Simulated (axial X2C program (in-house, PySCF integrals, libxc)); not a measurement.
**Which molecule has these constants?**

Calculated with an axial X2C code built on PySCF integrals, spin-free (one-electron X2C) or two-component (2c: spin–orbit coupling with atomic mean-field Coulomb and Gaunt terms, which also bring small scalar terms), in Dyall basis sets with cores contracted in-house; open shells are unrestricted.

A two-component CCSD(T) calculation in a Dyall 3-zeta basis gave Re = 1.763 Å, ωe = 1451.9 cm⁻¹, De = 0.73 eV, Ω = 1/2.

Task: Which molecule is it?
A. CnH
B. CdH
C. HgH

Result: B. The others have HgH 1.742 Å and 1387.0 cm⁻¹ (Ω = 1/2); CnH 1.644 Å and 1796.7 cm⁻¹ (Ω = 1/2).

Frozen shells (counts by l): CdH Cd 4s3p1d, H none, 13 electrons correlated; HgH Hg 5s4p2d1f, H none, 13 electrons correlated; CnH Cn 6s5p3d2f, H none, 13 electrons correlated. Coupled cluster in natural virtuals with an MP2 remainder. Where the outer core of a metal is frozen, bonds come out longer and ionisation energies lower.

Each entry is the lowest single determinant of a limited PBE0 search at one distance. De goes to single-determinant-based atoms at the same level (for ions the charge split of lowest energy) and is withheld (n/a) where an atom does not fit its ground term or J level. Main or longest-lived isotopes.

Run times: 3 timed runs behind this (inputs of 2 atoms) needed 28 s to 2.1 min of wall time each, on one thread of various Arm Neoverse and Intel Xeon processors. The hosts were shared with other jobs.
